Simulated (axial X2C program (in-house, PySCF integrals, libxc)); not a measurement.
SCmS²⁺: the levels of the configuration f(δφ)4 f(π)0

Calculated with an in-house all-electron X2C program for linear molecules (integrals from PySCF): two-component X2C with atomic mean-field Coulomb and Gaunt terms, basis S dyall-v2z, Cm dyall-v2z (cores contracted in-house). Orbitals come from Hartree–Fock averaged over the configuration Cm f(δφ)4 f(π)0; CI then distributes these electrons over the f(δφ), f(π) shells of Cm.

S–Cm–S held linear, both bonds 2.199 Å (near the minimum of the configuration average).

Active spinors (ω > 0):

```json
{"shell": "f(δφ)", "ω": "3/2", "ε (eV)": "-20.28", "character": "93% Cm f, 6% S p"}
{"shell": "f(δφ)", "ω": "5/2", "ε (eV)": "-20.14", "character": "100% Cm f"}
{"shell": "f(δφ)", "ω": "7/2", "ε (eV)": "-18.44", "character": "100% Cm f"}
{"shell": "f(δφ)", "ω": "5/2", "ε (eV)": "-18.36", "character": "100% Cm f"}
{"shell": "f(π)", "ω": "3/2", "ε (eV)": "-9.92", "character": "82% Cm f, 12% S p, 5% Cm p"}
{"shell": "f(π)", "ω": "1/2", "ε (eV)": "-9.38", "character": "74% Cm f, 16% S p, 7% Cm p"}
```

Lowest levels of this model:

```
 Ω  energy (cm⁻¹)     g∥                  configuration
 0              0   0.00                    100% f(δφ)4
 1           5912   3.74                     99% f(δφ)4
 2           9656   7.50                     99% f(δφ)4
 5          16468  10.70                     98% f(δφ)4
 0          17319   0.00                     95% f(δφ)4
 6          18499  12.97                     99% f(δφ)4
 0          18695   0.00  83% f(δφ)4 + 17% f(δφ)3 f(π)1
 4          19400   7.96   94% f(δφ)4 + 6% f(δφ)3 f(π)1
 5          22450  11.28   94% f(δφ)4 + 6% f(δφ)3 f(π)1
 0          24400   0.00   91% f(δφ)4 + 8% f(δφ)3 f(π)1
 1          25054   3.82  90% f(δφ)4 + 10% f(δφ)3 f(π)1
 4          26345   7.12                     96% f(δφ)4
10          26711  20.48                    100% f(δφ)4
 1          27235   3.04   92% f(δφ)4 + 7% f(δφ)3 f(π)1
 6          27255  13.24                     99% f(δφ)4
 5          27667   9.51   94% f(δφ)4 + 6% f(δφ)3 f(π)1
```

g∥ is the magnitude of 2⟨Lz + ge Sz⟩ for the +Ω component.

This point took 5.6 s on 1 thread of Arm Neoverse N1 (shared host).

Dynamic correlation is missing, so gaps between terms are too wide and other configurations may lie lower; the lowest level listed is that of this model, not necessarily the ground state. At most 6 roots were kept for each Ω > 0 (twice that for Ω = 0) within 3.5 eV of the lowest, so higher up levels can be missing between those listed; levels with Ω > 0 are doubly degenerate and listed once, Ω = 0 levels singly. States that fill the shells left empty in the average are placed too high. Along the bond the averaged SCF switches between close solutions, so this one may not be the lowest. The molecule was held linear; bending was not examined.
